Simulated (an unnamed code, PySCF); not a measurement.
Tl(CH3)3 in two programs

Tl(CH3)3 (singlet), relaxed with PySCF 2.14.0, RKS r2SCAN, Tl def2-SVP with ECP60, C def2-SVP, H def2-SVP; non-relativistic Hamiltonian with scalar-relativistic core potentials where named; density fitting; no spin-orbit coupling:

```xyz
13

Tl    0.0000    0.0000   -0.6228
C     2.2472    0.0000   -0.6382
H     2.5851    0.0000   -1.6865
H     2.6320    0.9012   -0.1399
H     2.6320   -0.9011   -0.1399
C    -1.1236    1.9461   -0.6382
H    -1.2926    2.2387   -1.6865
H    -2.0964    1.8288   -0.1399
H    -0.5356    2.7299   -0.1399
C    -1.1236   -1.9461   -0.6382
H    -1.2925   -2.2388   -1.6865
H    -0.5355   -2.7299   -0.1399
H    -2.0964   -1.8288   -0.1399
```

There the HOMO–LUMO gap is 4.55 eV. 

The same geometry by the unnamed code (PBE, PAW, a periodic box with 9 Å of vacuum):

```
spin-orbit coupling  gap (eV)  largest force component (eV/Å)
            without      4.09                            0.15
```

**Question.** What does the run with spin-orbit coupling give?

**Answer.** gap (eV): 3.93, largest force component (eV/Å): 0.12. It took 29 s on 2 threads of Arm Neoverse V1, with other jobs on the host, peak memory 2.6 GiB.

The spin-orbit runs use fully relativistic datasets of their own, so changes of a few hundredths of an eV needn't come from the coupling.

No frequency check is given that shows the relaxed geometry to be a minimum.

The two programs differ in functional, so their gaps don't test each other.
